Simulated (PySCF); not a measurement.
# Checking a proposed structure

A compound C6H14O2Si gives the data below (simulated from a calculation) and was assigned the structure `CC(C)(C)CC(=O)O[SiH3]`.

13C{1H} NMR (computed): δ 51.1 (CH3, 2C), 24.8 (CH2), 22.5 (CH2, 2C), 21.5 (CH).

1H NMR (500 MHz, computed): δ 4.50 (d, 1H), 3.61 (s, 6H), 2.16 (m, 2H), 2.09 (m, 1H), 1.75 (m, 1H), 1.57 (m, 2H), 1.50 (m, 1H).

No relativistic terms, isolated molecule, rapidly exchanging positions averaged, one computed conformer. Coordinates at the PBE0-D3(BJ)/def2-SVP level; CAM-B3LYP/pcSseg-1 with gauge-including orbitals; PySCF.

Shifts are taken against calculated references (same method and geometry level): TMS for 1H and 13C.

(1) Compare with the shifts computed for the proposed structure, pairing carbons in order of shift.

(2) Which isomer fits?

Results:

(1) Mapped SMILES: `[CH3:1][C:2]([CH3:3])([CH3:4])[CH2:5][C:6](=[O:7])[O:8][SiH3:9]`. Hydrogens are named by the atom that carries them.

```csv
atom,computed for proposal,given list,difference
C6,185.3,51.1,+134.2
C5,51.2,51.1,+0.1
C2,32.0,24.8,+7.2
C1,31.3,22.5,+8.8
C3,31.3,22.5,+8.8
C4,31.3,21.5,+9.8
```

The rms difference is 55.3 ppm and the largest +134.2 ppm at C6 (carbonyl carbon). The carbon types in order of shift don't match either: C, CH2, C, CH3, CH3, CH3 for the proposal against CH3, CH3, CH2, CH2, CH2, CH in the data. The proposal doesn't fit.

(2) `CO[SiH](OC)C1CCC1`.

- Carbon types of the structure: 1 × CH, 3 × CH2, 2 × CH3, leaving 1 H on heteroatoms.
- δC 51.1: methyl carbon bonded to O; deshielded by the electronegative neighbour.
- δC 24.8, 22.5: sp3 CH2 in a ring; aliphatic region, no heteroatom directly attached.
- δH 3.61: hydrogen on a methyl carbon bonded to O; its carbon carries O, which withdraws density.
- δH 1.50: hydrogen on an sp3 CH bonded to Si.

This is the structure that produced the data.

Shifts are as computed, not scaled to solution data. Of 1313 compounds with measured shifts, 239 miss one by over three times the rms of a fit or turn the order of signals round; such compounds aren't used in these exercises. No couplings were computed; multiplicities are counted from neighbouring protons, with m where these are inequivalent, close in shift, in a saturated or five-membered ring or joined by F or P, and br s for small geminal =CH2 splittings.

Of two timed runs behind this (CAM-B3LYP/pcSseg-1 NMR shielding; inputs of 23 atoms), the shorter took 58 s of wall time and the longer 76 s, on one thread of Arm Neoverse V1 or Arm Neoverse V2. The hosts were shared with other jobs, which can slow a run.
